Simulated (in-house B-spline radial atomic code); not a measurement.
**Ionising Ac VII (Ac6+) with different functionals**

Computed with a radial B-spline atomic code at the basis-set limit: four-component Dirac-Coulomb Hamiltonian, Fermi nucleus of rms radius 5.66974 fm, spin-restricted, spherical fractional occupations for the functionals, and exact exchange of hybrids averaged over the configuration. The ionisation energy is the difference of two self-consistent energies, [Xe] 4f14 5d10 6s2 6p3 → [Xe] 4f14 5d10 6s2 6p2, without Breit or QED terms; ε is the level of the shell that loses the electron (mean over j). The electron is taken from both j subshells in proportion to 2j + 1, so the result is a j average, not the step between ground levels.

| method | rung | ΔSCF (eV) | -ε(6p) (eV) |
| --- | --- | --- | --- |
| B97-1 | global hybrid | 83.02 | 78.18 |
| BHandHLYP | global hybrid | 83.05 | 80.08 |
| HSE06 | range-separated hybrid | 83.08 | 78.08 |
| wB97X | range-separated hybrid | 82.96 | 80.97 |

Q: Among the functionals, which spreads more, the ΔSCF values or the orbital energies?

A: The orbital energies: ΔSCF values span about 0.13 eV and the orbital energies 2.89 eV; here energy differences depend much less on the functional than eigenvalues do.

Q: How do they compare with the NIST value?

A: NIST lists 79 eV ± 2 (tabulated theory, ground level to ground level). Errors run from +3.96 to +4.08 eV. The correlated functionals all miss on the same side by more than they spread, so the cause is common to them (Breit-QED terms, spin polarisation, the choice among j levels, multiplet and fine-structure energies, or a listed next ion that isn't the cheapest removal here) and closeness doesn't rank the functionals.

Timing: 4 timed runs behind this needed 4.5 to 17 s of wall time each, on one thread (processor not recorded).
